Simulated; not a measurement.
Isolated molecules relaxed with PBE0-D4/def2-TZVP; ΔE leaves out vibrations. CBS: MP2 limit from def2 TZ/QZ plus the TZ coupled-cluster correction, frozen cores. This one scheme is used for every species. Double bonds are as drawn, so ΔE can hold a change between cis and trans. Functionals use def2-TZVPP. B3LYP here is the variant with VWN-RPA as its local correlation; programs differ in this. Each species was taken in one conformer, which may not be the lowest.

Reaction (substitution at a C–N bond): `N/C=C\S` + `O[SiH3]` → `[SiH3]O/C=C\S` + NH₃

Q: Is it downhill or uphill in electronic energy at CCSD(T)/CBS, and by how much? (Estimate.)

A: Computed: Uphill: ΔE = +24.8 kJ/mol.

Q: What do these levels give: PBE0-D4, B3LYP-D4, ωB97X-V, ωB97M-V, B2PLYP, PBE, PBE0, HF/def2-TZVPP, MP2/def2-TZVPP, MP2/def2-QZVPP, MP2/CBS(def2), CCSD/CBS(def2)? (An estimate is asked.)

A: The calculation gave: PBE0-D4 30.9, B3LYP-D4 25.1, ωB97X-V 28.2, ωB97M-V 28.8, B2PLYP 27.7, PBE 31.1, PBE0 33.3, HF/def2-TZVPP 29.2, MP2/def2-TZVPP 27.9, MP2/def2-QZVPP 28.5, MP2/CBS(def2) 29.5, CCSD/CBS(def2) 25.8 kJ/mol.

Largest T1 diagnostic among the species: 0.013.

The D4 term adds −3.6 kJ/mol with B3LYP and −2.4 kJ/mol with PBE0; it sums over pairs of atoms, weighted by their polarisabilities, and B3LYP, whose exchange is more repulsive, gets the larger term.

Wall times of runs on species here (4 to 11 atoms): PBE0-D4/def2-TZVPP single point (4 runs), 0.46 to 3.7 s each; wB97X-V/def2-TZVPP single point (4 runs), 1.9 to 9 s each; PBE0-D4/def2-TZVP relaxation (4 runs), 2.4 to 32 s each; CCSD(T)/def2-TZVPP single point (4 runs), 1.6 s to 3 min each. They ran on 2 to 4 threads of AMD EPYC 7R13 or Arm Neoverse V1 (where recorded). Some hosts were shared, so the times are rough. The program was a development build.
